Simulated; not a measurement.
Geometry (Å), basis def2-TZVPD:
```xyz
4

In    -0.09748    -0.23826    -0.32622
F     -1.69855    -0.63291     0.74879
F      0.63952     1.73917     0.09023
F      1.58974     0.19093     0.93707
```

Output of a run of the program:

```
WARN dft: RAYON_NUM_THREADS=1 ignored (pool sized by the plan → 1); use --threads N
Functional definition: BLYP
integrals: 0.09 GiB planned
1022 factors; their error is unknown
mean field: 0.76 GiB planned
mean field evaluation 1: about -13319.9988 eV, gradient 4.3e1 eV
mean field evaluation 2: about -13171.2729 eV, gradient 1.7e2 eV
mean field evaluation 4: about -13325.3453 eV, gradient 1.2e1 eV
mean field evaluation 8: about -13325.7379 eV, gradient 6.5e-2 eV
mean field evaluation 16: about -13325.7358 eV, gradient 3.9e-4 eV
mean field evaluation 32: about -13323.6967 eV, gradient 1.3e-3 eV
mean field evaluation 64: about -13325.7358 eV, gradient 3.3e-5 eV
mean field -13325.73584026 eV, -489.7117596214 hartree, gradient 3.3e-5 eV, S^2 2.003990; 4 other end points of the search recorded, 0 dependent functions left out
the calculation of the forces begins
reference -13325.73618583 eV, -489.7117723207 hartree; 25, 23 occupied and 151, 153 virtual orbitals, 1022 factors
Total energy: -13325.73618583 eV, -489.7117723207 hartree
Atom 0 at    -0.097479    -0.238259    -0.326222 Å, force     0.109586    -0.232407    -0.547868 eV/Å
Atom 1 at    -1.698547    -0.632905     0.748791 Å, force    -0.489553    -0.131066     0.309695 eV/Å
Atom 2 at     0.639524     1.739167     0.090235 Å, force    -0.011907     0.510687    -0.060839 eV/Å
Atom 3 at     1.589743     0.190926     0.937069 Å, force     0.391874    -0.147214     0.299011 eV/Å
Dipole moment:     0.109771    -0.268911    -0.614813 e Å
```

Q: Write an input that produces this run.

A: One answer among several that fit: 
Input:
```yaml
crystal:
  periodic: [false, false, false]
  atoms:
    - {symbol: In, position_ang: [-0.09747901, -0.23825886, -0.32622160]}
    - {symbol: F, position_ang: [-1.69854725, -0.63290548, 0.74879106]}
    - {symbol: F, position_ang: [0.63952364, 1.73916664, 0.09023499]}
    - {symbol: F, position_ang: [1.58974269, 0.19092599, 0.93706931]}
basis:
  gaussian:
    orbitals: def2-TZVPD
hamiltonian:
  xc: {name: BLYP}
magnetization: {spin_polarized: true, initial_magnetization: 2}
output: {forces: true}
```
